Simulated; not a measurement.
Reactions of CH6S2Si, SMILES `C[SiH](S)S`.

Isolated molecules relaxed with PBE0-D4/def2-TZVP; ΔE leaves out vibrations. CBS: MP2 limit from def2 TZ/QZ plus the TZ coupled-cluster correction, frozen cores. This one scheme is used for every species. DFT in def2-TZVPP. For Ge, Se outer-core shells are correlated without core-valence functions, which leaves a few kJ/mol of doubt a bond. Scalar relativity is left out up to krypton. Each species was taken in one conformer, which may not be the lowest. Close contacts that the SMILES don't draw, and that count in the energies: O···B 1.68 Å in `BCO`; Al···S 2.52 Å in `C[SiH](S)[SiH2][AlH2]`; Al···S 2.63 Å in `C[SiH](S)[AlH][OH]`.

```
                                                              reaction  CCSD/CBS(def2) (kJ/mol)  B2PLYP (kJ/mol)  ωB97M-V (kJ/mol)  PBE-D4 (kJ/mol)
                            `C[SiH](S)S` + `BCO` → `BCOC` + `S[SiH2]S`                       88               87                96              100
         `C[SiH](S)S` + `[AlH2][SiH3]` → `C[SiH](S)[SiH2][AlH2]` + H₂S                       18               21                11               -7
                            `C[SiH](S)S` + CH₃SH → `CS[SiH](C)S` + H₂S                       -2                0                -2               -4
             `C[SiH](S)S` + `[SiH3][SeH]` → `C[Se][SiH3]` + `S[SiH2]S`                       61               58                63               59
     `C[SiH](S)S` + `C[CH](C)[GeH3]` → `C[Si](C)(S)S` + `C[CH2][GeH3]`                      -47              -49               -51              -49
           `C[SiH](S)S` + `N#C[SiH2]CF` → `C[SiH](S)C#N` + `FC[SiH2]S`                        1                1                 1                2
                            `C[SiH](S)S` + CH₃OH → `CO[SiH](C)S` + H₂S                      -42              -44               -42              -29
                 `C[SiH](S)S` + `BS[SiH3]` → `B[SiH](C)S` + `[SiH3]SS`                      225              228               228              220
  `C[SiH](S)S` + `B[CH2][AlH][OH]` → `O[SiH](S)S` + `B[CH2][AlH][CH3]`                       49               50                47               48
`C[SiH](S)S` + `[OH][AlH][AlH2]` → `C[SiH](S)[AlH][OH]` + `[AlH2][SH]`                      -44              -48               -56              -55
```

(1) Give the CCSD(T)/CBS values in the same order. (Estimate.)

Largest T1 diagnostic: 0.014, for `BS[SiH3]`.

## Answers

(1) The calculation gave: 95, 12, -4, 60, -48, 2, -40, 227, 49, -48 kJ/mol.

Wall times of runs on species here (3 to 14 atoms): PBE-D4/def2-TZVPP single point (28 runs), 0.2 to 9 s each on 2 to 4 threads, plus one NVIDIA H100 GPU for one of the runs; B97M-V/def2-TZVPP single point (25 runs), 0.55 to 25 s each on 2 to 4 threads; PBE0-D4/def2-TZVP relaxation (28 runs), 0.6 s to 1.8 min each on 2 to 4 threads, plus one NVIDIA H100 GPU for one of the runs; PBE0-D4/def2-TZVP vibrational analysis (25 runs), 2.9 s to 12 min each on 2 to 4 threads. They ran on various AMD EPYC, Arm Neoverse and Intel Xeon processors (where recorded). Some hosts and some GPUs were shared, so the times are rough. The program was a development build.
